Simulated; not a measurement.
All-electron atom: Fm LXXXII in [Ar] 3d1. Method: scalar-relativistic Kohn-Sham, SCAN, spin-polarised, spherical densities, finite nucleus; open shells are filled with parallel spins first (spin-orbit coupling, left out, can overturn this in heavy ions); meta-GGA in the generalised Kohn-Sham scheme; Fermi nuclear charge, rms radius 5.89 fm (estimated from 0.836 A^(1/3) + 0.57 fm); computed with a radial shooting solver on a logarithmic mesh with Libxc functionals.

Normalised radial functions P(r) = r R(r), r in bohr:

r	2p up	2p down
0.0007654	0.0360	0.0360
0.001054	0.0594	0.0594
0.001452	0.0979	0.0979
0.002015	0.1628	0.1629
0.002775	0.2662	0.2663
0.003821	0.4314	0.4316
0.005263	0.6899	0.6902
0.007247	1.0805	1.0810
0.009981	1.6403	1.6411
0.01374	2.3808	2.3818
0.01893	3.2401	3.2414
0.02607	4.0295	4.0309
0.0359	4.4201	4.4212
0.04943	4.0772	4.0775
0.06808	2.9651	2.9640
0.09375	1.5578	1.5563
0.1291	0.5255	0.5249
0.1778	0.0964	0.0962
0.2448	0.0076	0.0076
0.3372	0.0002	0.0002

2p up: eigenvalue -29368 eV, 0 radial nodes, <r> = 0.0477 bohr, 90 % of the charge inside 0.0780 bohr. 2p down: eigenvalue -29358 eV, 0 radial nodes, <r> = 0.0477 bohr, 90 % of the charge inside 0.0780 bohr.

Empty levels of this run are not shown, since the potential may be unsettled where no density lies.

The run behind this took 0.14 s of wall time on one thread (processor not recorded).
